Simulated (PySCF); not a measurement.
def2 core potentials replace the inner electrons of Sn.

Excitations are Tamm–Dancoff values on a coarser integration grid. The basis has no diffuse functions, so Rydberg states are missing or too high, and the anion is bound too weakly: the electron affinity tends to come out too low, by an amount that can rival a small value. At the neutral molecule's geometry the anion lies above the neutral molecule: only the finite basis holds the extra electron there, so the electron reorganisation energy depends strongly on the basis.

Cartesian coordinates (Å):
```xyz
20

C      2.3565     0.7883    -1.0939
O      2.0935    -0.0136     0.0266
Sn     0.2653    -0.5890     0.4892
C      0.3001    -2.2613     1.7892
O     -0.7455     0.8778     1.3586
C     -0.7297     2.1780     0.8411
O     -0.5689    -0.8135    -1.2979
C     -1.9591    -0.8171    -1.4568
H      1.7348     0.5251    -1.9690
H      2.2020     1.8642    -0.8818
H      3.4142     0.6573    -1.3797
H      1.3451    -2.4687     2.0542
H     -0.2783    -2.0177     2.6898
H     -0.1364    -3.1307     1.2807
H      0.2626     2.6607     0.9315
H     -1.4477     2.7940     1.4091
H     -1.0271     2.2258    -0.2251
H     -2.4631     0.0061    -0.9148
H     -2.4248    -1.7658    -1.1228
H     -2.1937    -0.7000    -2.5287
```
Charge 0, multiplicity 1.

### Question
What S1 oscillator strength, brightest of the four lowest singlets (TDA), adiabatic electron affinity (no zero-point term), HOMO and electron reorganisation energy (four-point) does CAM-B3LYP-D3(BJ)/def2-SVP // PBE0-D3(BJ)/def2-SVP in PySCF give?

### Answer

```yaml
S1 oscillator strength: 0.007
brightest of the four lowest singlets (TDA): 6.60 eV
adiabatic electron affinity (no zero-point term): 0.41 eV
HOMO: -8.77 eV
electron reorganisation energy (four-point): 3.499 eV
```
